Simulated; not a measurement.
All-electron atom: the actinium ion Ac19+ in [Xe] 4f14 5d2. Method: Dirac Kohn-Sham, PBE, spin-unpolarised, spherical densities, finite nucleus; open shells fill j = l - 1/2 first; Fermi nuclear charge, rms radius 5.6697 fm; computed with a radial shooting solver on a logarithmic mesh with Libxc functionals.

Normalised radial functions P(r) = r R(r) (large component), r in bohr:

```
   r/bohr * 5p3/2, o 5d5/2 (the largest magnitude, 1.37, reaches the edge; | marks zero, & curves that meet)
 0.001106                             &
  0.00144                             &
  0.00189                             &
 0.002481                             &
  0.00323                             &
  0.00424                             o*
 0.005521                             o*
 0.007247                             o *
 0.009437                             o  *
  0.01239                             o   *
  0.01613                             |o   *
  0.02117                             |o     *
  0.02779                             | o     *
  0.03618                             |   o   *
   0.0475                             |     &
  0.06185                             |*      o
  0.08118                       *     |         o
   0.1057                  *          |         o
   0.1387                   *         |    o
   0.1807                          o *|
   0.2371                 o           |           *
   0.3113              o              |               *
   0.4053                       o     |    *
    0.532              *              |          o
   0.6927  *                          |                      o
   0.9093      *                      |                       o
    1.184                 *           |              o
    1.554                          *  |    o
    2.024                             *o
    2.656                             &
```

5p3/2: eigenvalue -520.25 eV, 3 radial nodes at r = 0.0650, 0.184, 0.434 bohr, <r> = 0.770 bohr, 90 % of the charge inside 1.08 bohr. 5d5/2 (empty): eigenvalue -422.22 eV, 2 radial nodes at r = 0.165, 0.449 bohr, <r> = 0.845 bohr, 90 % of the charge inside 1.20 bohr.

The calculation behind this needed 0.16 s of wall time on one thread (processor not recorded).
